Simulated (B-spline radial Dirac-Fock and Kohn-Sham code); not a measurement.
**X-ray lines that fill the L1 vacancy in Cm⁴⁺**

System: curium as Cm⁴⁺, configuration [Rn] 5f6.

Method: independent-particle rates on relativistic LDA orbitals of the hole state (multipoles up to L = 3, Coulomb Auger matrix elements, transition energies from Dirac-Fock). Computed with a B-spline atomic structure program.

```
 line  multipole  energy (eV)  width (meV)  share (%)
L1-L3         E1       5562.1          213       6.94
L1-M2         E1      18584.8         1090       35.5
L1-M3         E1      19684.7          848       27.7
L1-M4         E2      20304.6         55.1       1.80
L1-M5         E2      20519.5         81.9       2.67
L1-N2         E1      23022.8          297       9.71
L1-N3         E1      23318.3          272       8.88
L1-N4         E2      23607.4         9.54      0.312
L1-N5         E2      23661.0         15.4      0.503
L1-O2         E1      24217.9         76.4       2.50
L1-O3         E1      24290.5         71.4       2.33
L1-O4         E2      24403.8         1.87     0.0612
L1-O5         E2      24414.8         3.06      0.100
L1-P2         E1      24505.8         14.8      0.484
L1-P3         E1      24519.5         13.3      0.436
```

The listed lines hold 100.0 % of the radiative rate. The radiative width is 3.06 eV in the length form and 3.09 eV in the velocity form; the two differ because the transition energies are not eigenvalue differences of the potential that gave the orbitals.
